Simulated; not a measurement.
**Ligand exchange: C3H6O + Sn(NH2)4 → C3H7NO + SnH(NH2)3**

Gas-phase species: C3H6O (propylene oxide) `CC1CO1`, singlet; Sn(NH2)4, singlet; C3H7NO `NCC1CO1`, singlet; SnH(NH2)3, singlet. The partners trade H for NH2: C–H and Sn–NH2 bonds give way to C–NH2 and Sn–H.

Shapes, held fixed at every level: PBE0-D4/def2-TZVP. Flexible molecules stand in one conformer, not always the lowest. Programs: an electronic-structure code. Electronic energies: no zero-point or thermal term.

```csv
level,kind,ΔE (kJ/mol),less CCSD(T)/def2-TZVPP
HF/def2-TZVPP,Hartree–Fock,+83.7,-7.3
PBE-D4/def2-TZVPP,GGA,+83.8,-7.2
wB97M-V/def2-TZVPP,range-separated hybrid,+86.3,-4.7
wB97X-V/def2-TZVPP,range-separated hybrid,+84.7,-6.3
B2PLYP/def2-TZVPP,double hybrid,+91.1,+0.1
MP2/def2-TZVPP,perturbation theory,+98.1,+7.1
CCSD/def2-TZVPP,coupled cluster or CI,+89.5,-1.5
CCSD(T)/def2-TZVPP,coupled cluster or CI,+91.0,0.0
```

The highest level, CCSD(T)/def2-TZVPP, gives ΔE = +91.0 kJ/mol; the levels span +83.7 to +98.1. The column of differences is taken from that level and isn't an error. No measured value is set beside it here. For atoms past krypton def2 sets carry core potentials with scalar relativity. Outer-core shells of Sn are correlated, in sets that cover them unevenly.

Timing: 23 timed runs behind this (inputs of 10 to 13 atoms) took 1 s to 3.4 min of wall time each (median 9 s), on 2 to 4 threads of various AMD EPYC and Intel Xeon processors (where recorded), plus one NVIDIA H100 GPU for 6 of the runs. Some hosts and some GPUs were shared, so the times are rough. The program was a development build.
